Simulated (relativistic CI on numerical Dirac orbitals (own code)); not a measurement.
**Level scheme of Ds⁵¹⁺**

Computed by Dirac-Coulomb-Breit CI, orbitals from a KLI potential per configuration, model QED (radiative potential, 1s self-energy scaled to tabulated hydrogen-like ionisation energies), unscaled Slater integrals (own radial code, finite nucleus).

Configurations in the expansion (outside the closed core [Ar] 3d10): 4s2.4p6.4d10.4f13, 4s2.4p6.4d9.4f14, 4s2.4p6.4d10.4f12.5s, 4s2.4p6.4d10.4f11.5s2, 4s2.4p6.4d10.4f12.5p, 4s2.4p5.4d10.4f14, 4s2.4p6.4d10.4f11.5s.5p, 4s2.4p6.4d9.4f13.5s, 4s2.4p6.4d10.4f12.5d, 4s2.4p6.4d9.4f12.5s2, 4s2.4p6.4d10.4f11.5s.5d, 4s2.4p6.4d8.4f14.5s, 4s.4p6.4d10.4f14, 4s2.4p6.4d10.4f12.5f, 4s2.4p6.4d9.4f13.5p, 4s2.4p6.4d8.4f14.5p. Levels of other configurations are missing.

The lowest level is 4s2.4p6.4d10.4f13 2F°_7/2, with 100 % of that term; Hund's rules for 4s2.4p6.4d10.4f13 give 2F° with J = 7/2, in agreement.

| No. | Configuration | Term | J | E (eV) | % | Next component (%) |
| --- | --- | --- | --- | --- | --- | --- |
| 1 | 4s2.4p6.4d10.4f13 | 2F° | 7/2 | 0.000 | 100 |  |
| 2 | 4s2.4p6.4d10.4f13 | 2F° | 5/2 | 34.337 | 100 |  |
| 3 | 4f12(3H).5s | 4H | 13/2 | 403.348 | 93 | 7 2I |
| 4 | 4f12(3H).5s | 2H | 11/2 | 405.556 | 62 | 30 4H |
| 5 | 4f12(3F).5s | 4F | 9/2 | 405.796 | 62 | 35 2G |
| 6 | 4f12(3F).5s | 2F | 7/2 | 407.222 | 41 | 38 2G |
| 7 | 4f12(1D).5s | 2D | 5/2 | 414.278 | 52 | 31 4P |
| 8 | 4f12(1D).5s | 2D | 3/2 | 414.770 | 53 | 22 2P |
| 9 | 4f12(1S).5s | 2S | 1/2 | 427.539 | 44 | 41 4P |
| 10 | 4f12(3H).5s | 4H | 11/2 | 437.655 | 69 | 31 2H |
| 11 | 4f12(3H).5s | 4H | 9/2 | 437.685 | 72 | 21 2H |
| 12 | 4f12(3F).5s | 4F | 7/2 | 439.890 | 63 | 21 2G |
| 13 | 4f12(1G).5s | 2G | 9/2 | 440.561 | 38 | 32 4F |
| 14 | 4f12(3F).5s | 4F | 5/2 | 441.369 | 65 | 33 2F |
| 15 | 4f12(3F).5s | 2F | 7/2 | 441.750 | 55 | 19 4F |
| 16 | 4f12(3P).5s | 4P | 5/2 | 448.056 | 55 | 31 2F |
| 17 | 4f12(3F).5s | 4F | 3/2 | 448.549 | 37 | 33 2P |
| 18 | 4f12(1I).5s | 2I | 13/2 | 449.677 | 93 | 7 4H |
| 19 | 4f12(1I).5s | 2I | 11/2 | 449.864 | 92 | 7 2H |
| 20 | 4f12(3P).5s | 4P | 3/2 | 452.717 | 65 | 32 2P |
| 21 | 4f12(3P).5s | 2P | 1/2 | 454.237 | 68 | 32 4P |
| 22 | 4f12(3H).5s | 4H | 7/2 | 472.769 | 69 | 27 2G |
| 23 | 4f12(3H).5s | 2H | 9/2 | 474.207 | 47 | 26 4H |
| 24 | 4f12(1D).5s | 2D | 3/2 | 480.146 | 44 | 41 4F |
| 25 | 4f12(1D).5s | 2D | 5/2 | 480.594 | 43 | 27 2F |
| 26 | 4f12(1S).5s | 2S | 1/2 | 497.006 | 56 | 28 4P |
| 27 | 4s2.4p6.4d9.4f14 | 2D | 5/2 | 509.436 | 100 |  |
| 28 | 4f12(3H).5p | 4G° | 11/2 | 513.061 | 56 | 23 2H° |
| 29 | 4f12(3H).5p | 2I° | 13/2 | 514.562 | 43 | 26 4I° |
| 30 | 4f12(1G).5p | 2F° | 7/2 | 515.346 | 32 | 32 4D° |
| 31 | 4f12(3F).5p | 2G° | 9/2 | 516.394 | 36 | 27 2H° |
| 32 | 4f12(1D).5p | 2D° | 3/2 | 523.628 | 36 | 30 2P° |
| 33 | 4f12(1D).5p | 2F° | 5/2 | 524.216 | 45 | 25 2D° |
| 34 | 4f12(1S).5p | 2P° | 1/2 | 537.054 | 57 | 31 4D° |
| 35 | 4f12(3H).5p | 4I° | 11/2 | 547.395 | 52 | 20 2I° |
| 36 | 4f12(3H).5p | 4H° | 9/2 | 547.545 | 32 | 32 4G° |
| 37 | 4f12(3F).5p | 4G° | 7/2 | 549.575 | 29 | 26 2G° |
| 38 | 4f12(1G).5p | 2H° | 9/2 | 550.651 | 35 | 27 2G° |
| 39 | 4f12(3F).5p | 4F° | 5/2 | 550.737 | 39 | 27 4D° |
| 40 | 4f12(3F).5p | 2F° | 7/2 | 552.016 | 32 | 30 4G° |
| 41 | 4f12(3P).5p | 4P° | 3/2 | 557.443 | 25 | 21 2D° |
| 42 | 4f12(3P).5p | 2D° | 5/2 | 558.626 | 28 | 24 4G° |
| 43 | 4f12(1I).5p | 2K° | 13/2 | 559.295 | 67 | 29 2I° |
| 44 | 4f12(1I).5p | 2H° | 11/2 | 560.071 | 60 | 34 2I° |
| 45 | 4f12(3P).5p | 4P° | 1/2 | 561.612 | 51 | 28 4D° |

Energies count from the lowest computed level; ° marks odd parity. Percentages are summed over parent terms; the parents shown are those of the largest component, closed shells are left out there.

The mean weight of the leading LS term, summed over parents, in these 45 levels is 55 %, and that of the leading jj configuration (from the same eigenvectors) 99 %, so jj coupling describes them better and the LS labels are nominal.

At this charge energies of transitions that change n are usually good to better than 1 %, and those within a shell (Δn = 0) to a few per cent.

LS names give the leading component of a level, which can be under half, so a name can repeat, a term be missing and a line seem to break the LS rules.

Run time: the run behind this took 2.6 s of wall time on one thread (processor not recorded).
